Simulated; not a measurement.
Values are calculated unless marked as measured or tabulated.
The caesium ion Cs3+, 52 electrons, occupied as [Kr] 4d10 5s2 5p4 (the NIST ground configuration). Level of theory: scalar-relativistic Kohn-Sham, PBEsol, spin-unpolarised, spherical densities, point nucleus (a radial shooting solver on a logarithmic mesh with Libxc functionals).

Normalised radial functions P(r) = r R(r), r in bohr:

```
   r/bohr * 3p, o 3d, + 4p (the largest magnitude, 1.95, reaches the edge; | marks zero, & curves that meet)
 0.001062                             &
 0.001428                             &
  0.00192                             &
 0.002602                             &
 0.003498                             &
 0.004741                             &*
 0.006374                             o&
  0.00857                             o+*
  0.01161                             o+ *
  0.01562                             o +  *
  0.02116                             |o +   *
  0.02845                             |o   +    *
  0.03825                             | o   +      *
  0.05184                             |   o  +        *
   0.0697                             |      +o      *
  0.09447                             |   +    *   o
    0.127                           & |                   o
   0.1708             *       +       |                        o
   0.2314  *                +         |                          o
   0.3111  *                     +    |                      o
   0.4217            *                |      +       o
   0.5669                      *      |      o         +
   0.7622                           * | o               +
    1.033                             &          +
    1.389                             &   +
    1.882                             &+
    2.531                             &
    3.402                             &
    4.611                             &
      6.2                             &
    8.402                             &
     11.3                             &
```

3p: eigenvalue -1011.1 eV, 1 radial node at r = 0.121 bohr, <r> = 0.297 bohr, 90 % of the charge inside 0.445 bohr. 3d: eigenvalue -738.34 eV, 0 radial nodes, <r> = 0.274 bohr, 90 % of the charge inside 0.429 bohr. 4p: eigenvalue -190.32 eV, 2 radial nodes at r = 0.115, 0.355 bohr, <r> = 0.739 bohr, 90 % of the charge inside 1.08 bohr.

Run time: the run behind this took 0.1 s of wall time on one thread (processor not recorded).
